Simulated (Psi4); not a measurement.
C6H8, singlet, geometry from GFN2-xTB. Base run: MP2/STO-3G (Psi4).

The Psi4 input:
```
memory 2 GB

molecule {
0 1
  C     0.33415403   -1.32094912    0.37025126
  C     1.34641342   -0.52637671    0.03031447
  C     1.12170147    0.88666805   -0.21546712
  C    -0.11301375    1.35323081   -0.38684073
  C    -1.29270643    0.42569228   -0.37438804
  C    -1.04916727   -0.76755513    0.55007034
  H     0.48430172   -2.36848684    0.58687686
  H     2.35391142   -0.90435261   -0.06299487
  H     1.98251912    1.53737759   -0.26231479
  H    -0.30020542    2.39536091   -0.60068737
  H    -1.45672544    0.07023329   -1.39983198
  H    -2.19481983    0.95787436   -0.06778948
  H    -1.79744996   -1.54065932    0.36728094
  H    -1.15582054   -0.45160844    1.59581954
}

set basis sto-3g

energy('mp2')
print_variables()
```

Each row names what was changed in the base input (with any setting that the change needs).

| change | ΔE vs base (kcal/mol) | MP2 correlation (Eh) | basis functions | outcome |
|---|---|---|---|---|
| base | 0.000 | -0.33657 | 38 | converged |
| method = mp2.5 | -18.78 | -0.33657 | 38 | converged |
| method = qcisd(t) | - | - | 38 | stopped with an error |
| method = lccd | - | - | 38 | stopped with an error |
| cc_type = df | 0.000 | -0.33657 | 38 | converged |
| method = ccsd | -55.01 | -0.33664 | 38 | converged |
| method = fno-ccsd(t) | - | - | 38 | stopped with an error |
| freeze_core = on | 1.81 | -0.33369 | 38 | converged |
| method = cepa(1) | - | - | 38 | stopped with an error |
| method = scs-mp2 | [?] | -0.33664 | 38 | converged |

### Question
Some entries are withheld; supply them.

### Answer

- method = scs-mp2, ΔE vs base (kcal/mol): -13.05

- method = qcisd(t): ended with `Fatal Error: ndocc must be less than nvirt`
- method = lccd: ended with `Fatal Error: ndocc must be less than nvirt`
- method = fno-ccsd(t): ended with `Fatal Error: ndocc must be less than nvirt`
